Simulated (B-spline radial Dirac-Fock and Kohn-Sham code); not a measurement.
How the binding energies of Mt⁹¹⁺ add up

System: the Mt⁹¹⁺ ion, [Ne] 3s2 3p6 (predicted ground configuration); nuclear rms radius 6.0196 fm (A = 277).

Model: multi-electron Dirac-Fock with separately optimised hole states, Breit and Lamb-shift corrections added in first order. Program: an atomic code on a B-spline grid. The model has no electron correlation. Energies are counted from the vacuum level.

All terms are in eV, carry their sign (relaxation lowers the binding energy) and add up to the binding energy; ⟨r⟩ is the mean radius of the orbital in the initial state.

| subshell | −ε (Koopmans) | relaxation | Breit | self-energy | vacuum polarisation | binding energy | ⟨r⟩ (bohr) |
| --- | --- | --- | --- | --- | --- | --- | --- |
| K (1s) | 187918.4 | -51.47 | -888.22 | -716.00 | 237.68 | 186500.4 | 0.010 |
| L1 (2s) | 44907.5 | -11.16 | -120.22 | -136.37 | 45.28 | 44685.0 | 0.042 |
| L2 (2p1/2) | 43936.5 | -16.07 | -197.25 | -27.95 | 10.34 | 43705.5 | 0.033 |
| L3 (2p3/2) | 34497.0 | -9.50 | -82.67 | -13.30 | -1.02 | 34390.6 | 0.045 |
| M1 (3s) | 17510.9 | -1.39 | -29.85 | -35.18 | 12.06 | 17456.6 | 0.107 |
| M2 (3p1/2) | 17110.8 | -1.93 | -48.45 | -8.65 | 3.20 | ? | 0.099 |
| M3 (3p3/2) | 14560.0 | -1.13 | -20.37 | -4.84 | -0.28 | 14533.4 | 0.118 |

Problem. Which binding energy belongs in the row of M2 (3p1/2)?

Solution. 17054.9 eV, the sum of the terms in that row (to rounding).

For the deepest level, K (1s), the Breit terms make up -0.476 % of the binding energy, QED -0.256 % and orbital relaxation -0.028 %.

Going to the tabulated ground configuration of the next ion removes an electron from M3 (3p3/2), computed at 14533.4 eV. NIST lists 14500 ± 300 eV as the ionisation energy of this species (theoretical), -33.42 eV from the computed value, within the stated uncertainty.
